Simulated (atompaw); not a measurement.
PBEsol PAW (atompaw) dataset for silver, scalar-relativistic all-electron reference.

atompaw 4.2.0.5 input, output lines left out:

```
Ag 47
GGA-PBESOL scalarrelativistic loggrid 1500 logderivrange -9 5 351
5 5 4 0 0 0
5 0 1
5 1 0
0 0 0
c
c
c
v
v
c
c
v
v
c
v
2
2.10 1.55 1.50 1.65
n
n
y
1.25
n
custom polynom2 7 10 vanderbiltortho gaussian
3 0.5 troulliermartins
1.50
2.10
1.45
2.10
2.05
2.10
```

All-electron outer shells of the reference configuration (PBEsol, scalar-relativistic, ld1.x):

| shell | level (eV) | outermost node (bohr) | outermost maximum (bohr) |
| --- | --- | --- | --- |
| 3p | -557.22 | 0.15 | 0.32 |
| 3d | -358.49 | – | 0.27 |
| 4s | -94.97 | 0.44 | 0.82 |
| 4p | -58.51 | 0.44 | 0.87 |
| 4d | -7.45 | 0.43 | 1.04 |
| 5s | -4.42 | 1.11 | 2.49 |
| 5p | -0.67 | 1.25 | 3.76 |

(1) Estimate the cutoffs (Ry, on a coarse ladder) from which the occupation-weighted sum of valence levels, in a spherical-Bessel basis at the reference potential, stays within 10 and 1 mRy of its value at 400 Ry.

(2) Does the potential have ghost states?

(3) Is the overlap operator S = 1 + Σ q|β⟩⟨β| positive definite (Bessel basis up to 400 Ry)?

(4) Which valence shell sets the plane-wave cutoff?

## Answers

(1) 70 Ry and 260 Ry.

(2) No extra level below or beside the all-electron valence levels (s, p, d, f tested).

(3) Yes: its lowest eigenvalue is 0.44 (s channel).

(4) 4p: its level needs 140 Ry to come within 1 mRy, against 25 Ry for 4d.

Cost: the atompaw run behind this took 5.5 s of wall time on one thread (processor not recorded).
